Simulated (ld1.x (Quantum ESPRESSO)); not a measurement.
## Building the TM potential for I (Z = 53) (PBE, fully relativistic).

ld1.x (Quantum ESPRESSO) 7.5 was run on this input:

```
&input
   title='I', zed=53., rel=2, dft='PBE', iswitch=3,
   config='[Kr] 4d10 5s2 5p5', rel_dist='average',
   nld=3, rlderiv=1.80, eminld=-3.0, emaxld=5.0, deld=0.02
 /
 &inputp
   pseudotype=2, tm=.true., lloc=0,
   nlcc=.true., rcore=0.95,
   file_pseudopw='I.UPF', file_wfcaegen='ae.wfc', file_wfcncgen='nc.wfc', file_beta='beta', file_chi='chi'
 /
2
5P  2  1   5.00   0.00  0.90  0.90  0.0
5S  1  0   2.00   0.00  1.65  1.65  0.0
 &test
   configts(1)='5s2 5p5'
 /
```

Command:

```bash
ld1.x < I.in > I.out
```

Output (shortened: banner, matrices, multipoles, cross overlaps and the repeated all-electron block are left out):

```
[... start of the log left out ...]
     Computing logarithmic derivative in   1.79675
     Message from routine run_pseudo:
     Warning: convergence not achieved
     Computing logarithmic derivative in   1.79675
     Computing the partial wave expansion
       no projector for channel:   0
     R is outside the sphere for l=    1 j= 0.50
     R is outside the sphere for l=    1 j= 1.50

     ---------------------- Testing the pseudopotential ----------------------

     I
     dirac relativistic calculation

     atomic number is 53.00   valence charge is  7.00
     dft =PBE   lsd =0 sic =0 latt =0  beta=0.20 tr2=1.0E-14
     mesh =1247 r(mesh) =  99.95380 xmin = -7.00 dx = 0.01250

     n l  j  nl             e AE (Ry)       e PS (Ry)    De AE-PS (Ry)
     1 0 0.5 5S   1( 2.00)       -1.27784       -0.00000       -1.27784  !
     2 1 0.5 5P   1( 1.67)       -0.57152       -0.00000       -0.57152  !
     2 1 1.5 5P   1( 3.33)       -0.49806       -0.00000       -0.49806  !

     eps = 1.7E+00  iter =201

     Etot =  -14238.057295 Ry,   -7119.028647 Ha, -193718.638223 eV
     Etotps =   -52.315111 Ry,     -26.157556 Ha,    -711.783350 eV

     Ekin =       0.438792 Ry,       0.219396 Ha,       5.970068 eV
     Encl =     -16.637800 Ry,      -8.318900 Ha,    -226.368798 eV
     Ehrt =      12.923358 Ry,       6.461679 Ha,     175.831240 eV
     Ecxc =     -45.230320 Ry,     -22.615160 Ha,    -615.389851 eV
     (Ecc =     -40.396157 Ry,     -20.198079 Ha,    -549.617717 eV)
     Epseu=      -3.809141 Ry,      -1.904571 Ha,     -51.826009 eV

     ---------------------- End of pseudopotential test ----------------------
```

The run took about 3.9 s on one core of a shared server CPU.
